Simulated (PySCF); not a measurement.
methyl(prop-1-en-2-yl)silane (C4H10Si), SMILES C=C(C)[SiH2]C.

Geometry: PBE-D3(BJ)/def2-SVP. One conformer was computed; it need not be the lowest.

Two levels are set side by side: TDA-PBE/def2-SVPD (PySCF) and TDA-B3LYP/def2-SVPD (PySCF). Vertical, same geometry. The lowest singlet is HOMO−1→LUMO 69 %, HOMO→LUMO+1 27 % with PBE and HOMO−1→LUMO 96 % with the other functional; states are paired by order. Differences are taken from unrounded values.

```json
[
 {"quantity": "lowest singlet excitation (eV)", "TDA-B3LYP": "6.55"},
 {"quantity": "lowest triplet excitation (TDA) (eV)", "TDA-B3LYP": "4.13"},
 {"quantity": "first bright state (f over 0.05) (eV)", "TDA-B3LYP": "6.99"},
 {"quantity": "its oscillator strength", "TDA-B3LYP": "0.19"}
]
```

Task: What does TDA-PBE give, and how far is it from TDA-B3LYP? (Estimate from the structure and the level; the computed values follow.)

Result: 
| quantity | TDA-PBE | TDA-PBE minus TDA-B3LYP |
|---|---|---|
| lowest singlet excitation (eV) | 6.20 | -0.35 |
| lowest triplet excitation (TDA) (eV) | 4.16 | 0.03 |
| first bright state (f over 0.05) (eV) | 6.57 | -0.42 |
| its oscillator strength | 0.12 | -0.08 |

Functionals without exact exchange tend to place singlet excitations lower, as here. Differences between two approximate levels are no errors against the true value.

Rough cost on one machine, each run with all the roots and properties that it gave: TDA-B3LYP against TDA-PBE about 2 times.
